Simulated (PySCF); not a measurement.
Species: C4H6FO3Si (doublet state).
Geometry (GFN2-xTB, Å), atoms numbered from 1 in this order:
```
atom  x, y, z in Å
O1    -0.9864   -1.0368   -2.1596
C2    -0.1184   -0.6720   -1.3848
O3     1.1878   -0.9256   -1.6521
C4     2.1188   -0.3243   -0.7801
O5     1.7923   -0.4719    0.5575
C6     0.5764    0.1796    0.8695
C7    -0.4535    0.0070   -0.1714
Si8   -2.2693    0.4296   -0.0579
F9    -2.3609    1.2496    1.3351
H10    3.0693   -0.8361   -0.9460
H11    2.2131    0.7462   -1.0453
H12    0.2473   -0.2249    1.8337
H13    0.7543    1.2615    1.0274
H14   -3.1036   -0.7435    0.1348
H15   -2.6718    1.3695   -1.0884
```

The hyperfine couplings belong to this conformer and change with its torsions.

As a line formula: `O=C1OCOC[C]1[SiH2]F` [radical].

Theory: PySCF 2.14.0, UKS B3LYP, pcH-1 on C F H O Si, non-relativistic, mean-field spin-orbit, GIAO. One conformer (not necessarily the lowest) at the GFN2-xTB geometry, without solvent, vibrations or thermal averaging. A GFN2-xTB geometry isn't a minimum of the functional, and hyperfine couplings can be far from their values at a DFT geometry. The SCF solution wasn't tested for stability.

Q: The isotropic 17O couplings are -15.7, +2.3 MHz. Assign them to O1; O3.

A: 
```csv
site,a_iso (MHz),ρ(0) (bohr⁻³),position,distance from C7 (Å),spin population,largest |T| (MHz)
O1,-15.7,+0.0254,2 bonds from C7,2.31,+0.22,70.2
O3,+2.3,-0.0038,2 bonds from C7,2.40,+0.01,3.2
```

Q: The isotropic 13C couplings are +65.0, -37.9, -29.0, -0.9 MHz. Assign them to C2; C4; C6; C7.

A: 
```csv
site,a_iso (MHz),ρ(0) (bohr⁻³),position,distance from C7 (Å),spin population,largest |T| (MHz)
C2,-37.9,-0.0337,1 bond from C7,1.43,-0.08,8.7
C4,-0.9,-0.0008,3 bonds from C7,2.66,0.00,1.1
C6,-29.0,-0.0258,1 bond from C7,1.47,-0.07,3.2
C7,+65.0,+0.0580,largest spin population,0.00,+0.83,127.5
```

Q: Match the computed a_iso(1H) values +117.9, +36.3, -0.9 MHz (means over equivalent nuclei) with the sites H10/H11; H12/H13; H14/H15.

A: 
```csv
site,a_iso (MHz),ρ(0) (bohr⁻³),position,distance from C7 (Å),bound to,spin population there,largest |T| (MHz)
H10/H11,-0.9,-0.0002,4 bonds from C7,3.30,C4,0.00,3.5
H12/H13,+117.9,+0.0264,"β, 2 bonds from C7",2.13,C6,-0.07,8.0
H14/H15,+36.3,+0.0081,"β, 2 bonds from C7",2.77,Si8,-0.03,4.4
```

ρ(0) is the spin density at the nucleus and T the dipolar tensor; a_iso includes a spin–orbit part; entries for several nuclei are means. The largest Mulliken spin populations are on C7 (+0.83), O1 (+0.22), C2 (-0.08) and C6 (-0.07). The positive populations add up to 1.19 and the negative ones to -0.19, together 2S = 1. The angles at C7 add up to 359.7°, so it is planar.

Class means assume fast exchange of nuclei equivalent by connectivity; if that motion is slow, each nucleus keeps its own coupling. The 1H value of +117.9 MHz is a mean of couplings from 97.6 to 138.2 MHz in this one geometry, not an average over conformers. The 1H value of +36.3 MHz is a mean of couplings from 29.6 to 43.0 MHz in this one geometry, not an average over conformers.

The PySCF run behind this (15 atoms in its input) took 97 s (wall time) on one thread of Arm Neoverse V2, with a peak memory of 1.1 GiB. The host was shared with other jobs, which can slow a run.
